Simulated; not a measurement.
Results of a calculation; reference values are marked as such.
Pa0.25+, configuration [Rn] 5f1.25 6d1.5 7s2 (fractional occupations, a model configuration). Level of theory: scalar-relativistic Kohn-Sham, r2SCAN, spin-unpolarised, spherical densities, finite nucleus; meta-GGA in the generalised Kohn-Sham scheme; Fermi nuclear charge, rms radius 5.6995 fm (a radial shooting solver on a logarithmic mesh with Libxc functionals).

Normalised radial functions P(r) = r R(r), r in bohr:

r               6p       7s       6d
0.0007585   0.0013   0.0186   0.0000
0.001226    0.0028   0.0253   0.0000
0.001965    0.0060   0.0330   0.0000
0.003176    0.0128   0.0406   0.0001
0.005132    0.0267   0.0447   0.0005
0.008294    0.0529   0.0384   0.0018
0.0133      0.0951   0.0138   0.0058
0.02149     0.1456  -0.0310   0.0178
0.03473     0.1543  -0.0665   0.0478
0.05612     0.0321  -0.0285   0.1002
0.08998    -0.1838   0.0757   0.1320
0.1454     -0.1332   0.0477   0.0328
0.235       0.2702  -0.1255  -0.1657
0.3798      0.0611   0.0306  -0.0761
0.6137     -0.4713   0.1656   0.2657
0.9839      0.1828  -0.2145   0.1188
1.59        0.8769  -0.1356  -0.4393
2.57        0.4975   0.4436  -0.6201
4.153       0.0870   0.5412  -0.3887
6.658       0.0043   0.2022  -0.1205
10.76       0.0000   0.0190  -0.0129

6p: eigenvalue -26.385 eV, 4 radial nodes at r = 0.0604, 0.172, 0.396, 0.905 bohr, <r> = 1.84 bohr, 90 % of the charge inside 2.65 bohr. 7s: eigenvalue -5.860 eV, 6 radial nodes at r = 0.0157, 0.0643, 0.165, 0.362, 0.775, 1.78 bohr, <r> = 3.96 bohr, 90 % of the charge inside 5.72 bohr. 6d: eigenvalue -4.355 eV, 3 radial nodes at r = 0.157, 0.422, 1.10 bohr, <r> = 3.03 bohr, 90 % of the charge inside 4.70 bohr.

Timing: the calculation behind this needed 0.17 s on one thread (processor not recorded).
